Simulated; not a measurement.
Gas-phase electronic energies from the program, PBE0-D4/def2-TZVP geometries. CBS: MP2 limit from def2 TZ/QZ plus the TZ coupled-cluster correction, frozen cores. Functionals use def2-TZVPP. B3LYP here is the variant with VWN-RPA as its local correlation; programs differ in this. Elements past krypton have def2 core potentials. For Te outer-core shells are correlated without core-valence functions, which leaves a few kJ/mol of doubt a bond. One conformer a species, not always the lowest.

Consider the ligand exchange at the Si–C bond: `[SiH3]C(Cl)[TeH]` + `N[SiH2]O[SiH3]` → `[SiH3]N[SiH2]O[SiH3]` + `ClC[TeH]`.

`[SiH3]C(Cl)[TeH]`:

```xyz
9

Si    0.509    0.600   -0.798
C    -0.288    0.164    0.855
Cl   -1.971    0.762    0.874
Te   -0.087   -1.927    1.292
H     0.339    2.052   -1.063
H     1.954    0.263   -0.738
H    -0.160   -0.190   -1.860
H     0.233    0.654    1.679
H    -0.530   -2.379   -0.241
```

`N[SiH2]O[SiH3]`:

Cartesian coordinates in Å:
```
N -1.421 -1.048 -1.561
Si -0.747 -0.802 -0.019
O 0.385 0.384 0.040
Si 1.437 1.263 0.921
H -2.095 -0.406 -1.945
H -0.909 -1.523 -2.286
H -1.850 -0.417 0.895
H -0.094 -2.069 0.391
H 2.465 0.382 1.537
H 2.103 2.240 0.024
H 0.726 1.996 2.003
```

`[SiH3]N[SiH2]O[SiH3]`:

```xyz
14

Si   -1.056    1.250    1.474
N    -1.442    0.295    0.086
Si   -0.766   -1.221   -0.352
O     0.641   -1.093   -1.179
Si    2.086   -0.327   -1.183
H    -0.024    0.498    2.234
H    -2.241    1.480    2.343
H    -0.514    2.582    1.091
H    -2.051    0.720   -0.598
H    -0.503   -1.977    0.896
H    -1.716   -1.922   -1.246
H     2.639   -0.374   -2.558
H     3.025   -0.999   -0.247
H     1.922    1.090   -0.762
```

`ClC[TeH]`:

Cartesian coordinates in Å:
```
Cl 1.795 0.247 -1.118
C 0.520 0.096 0.094
Te -1.353 -0.280 -0.903
H 0.763 -0.737 0.747
H 0.462 1.027 0.649
H -2.187 -0.353 0.532
```

```json
{"level": "PBE-D4", "ΔE (kJ/mol)": "-43.8", "difference from CCSD(T)/CBS": "6.8"}
{"level": "r2SCAN-D4", "ΔE (kJ/mol)": "-50.4", "difference from CCSD(T)/CBS": "0.2"}
{"level": "PBE0-D4", "ΔE (kJ/mol)": "-49.0", "difference from CCSD(T)/CBS": "1.6"}
{"level": "B3LYP-D4", "ΔE (kJ/mol)": "-54.4", "difference from CCSD(T)/CBS": "-3.8"}
{"level": "ωB97X-V", "ΔE (kJ/mol)": "-54.5", "difference from CCSD(T)/CBS": "-3.9"}
{"level": "ωB97M-V", "ΔE (kJ/mol)": "-52.6", "difference from CCSD(T)/CBS": "-2.0"}
{"level": "B2PLYP", "ΔE (kJ/mol)": "-53.8", "difference from CCSD(T)/CBS": "-3.2"}
{"level": "PBE", "ΔE (kJ/mol)": "-43.8", "difference from CCSD(T)/CBS": "6.8"}
{"level": "r2SCAN", "ΔE (kJ/mol)": "-49.9", "difference from CCSD(T)/CBS": "0.7"}
{"level": "PBE0", "ΔE (kJ/mol)": "-48.8", "difference from CCSD(T)/CBS": "1.8"}
{"level": "B3LYP", "ΔE (kJ/mol)": "-54.8", "difference from CCSD(T)/CBS": "-4.2"}
{"level": "HF/def2-TZVPP", "ΔE (kJ/mol)": "-70.1", "difference from CCSD(T)/CBS": "-19.5"}
{"level": "MP2/def2-TZVPP", "ΔE (kJ/mol)": "-49.7", "difference from CCSD(T)/CBS": "0.9"}
{"level": "SCS-MP2/def2-TZVPP", "ΔE (kJ/mol)": "-54.5", "difference from CCSD(T)/CBS": "-3.9"}
{"level": "CCSD/def2-TZVPP", "ΔE (kJ/mol)": "-55.6", "difference from CCSD(T)/CBS": "-5.0"}
{"level": "CCSD(T)/def2-TZVPP", "ΔE (kJ/mol)": "-52.5", "difference from CCSD(T)/CBS": "-1.9"}
{"level": "HF/def2-QZVPP", "ΔE (kJ/mol)": "-70.6", "difference from CCSD(T)/CBS": "-20.0"}
{"level": "MP2/def2-QZVPP", "ΔE (kJ/mol)": "-48.8", "difference from CCSD(T)/CBS": "1.8"}
{"level": "SCS-MP2/def2-QZVPP", "ΔE (kJ/mol)": "-53.6", "difference from CCSD(T)/CBS": "-3.0"}
{"level": "HF/CBS(def2)", "ΔE (kJ/mol)": "-70.7", "difference from CCSD(T)/CBS": "-20.1"}
{"level": "MP2/CBS(def2)", "ΔE (kJ/mol)": "-47.8", "difference from CCSD(T)/CBS": "2.8"}
{"level": "CCSD/CBS(def2)", "ΔE (kJ/mol)": "-53.7", "difference from CCSD(T)/CBS": "-3.1"}
{"level": "CCSD(T)/CBS", "ΔE (kJ/mol)": "-50.6", "difference from CCSD(T)/CBS": "0"}
```

Largest T1 diagnostic among the species: 0.011.

In def2-TZVPP, CCSD(T) changes the Hartree–Fock value by +17.6 kJ/mol (the triples alone add +3.1 kJ/mol) and MP2 changes it by +20.4 kJ/mol. From PBE to PBE0 (25 % exact exchange), in def2-TZVPP and without D4, ΔE moves by −5.0 kJ/mol.

CCSD(T)/CBS has its own doubt, a few kJ/mol and more with outer-core shells, so smaller differences from it don't rank the levels.

Wall times of runs on species here (6 to 14 atoms): PBE-D4/def2-TZVPP single point (4 runs), 1.7 to 6 s each on 2 to 4 threads, plus one NVIDIA H100 GPU for one of the runs; B3LYP-D4/def2-TZVPP single point (4 runs), 3 to 9.5 s each on 2 to 4 threads, plus one NVIDIA H100 GPU for one of the runs; B97M-V/def2-TZVPP single point (2 runs), 4.7 to 9 s each on 2 to 4 threads; wB97M-V/def2-TZVPP single point (4 runs), 7 to 14 s each on 2 to 4 threads, plus one NVIDIA H100 GPU for one of the runs; PBE0-D4/def2-TZVP relaxation (4 runs), 15 s to 4 min each on 2 to 4 threads, plus one NVIDIA H100 GPU for one of the runs; PBE0-D4/def2-TZVP vibrational analysis (2 runs), 71 to 83 s each on 2 to 4 threads. They ran on AMD EPYC 7R13 or Arm Neoverse V1 (where recorded). Some hosts and some GPUs were shared, and the program was a development build.
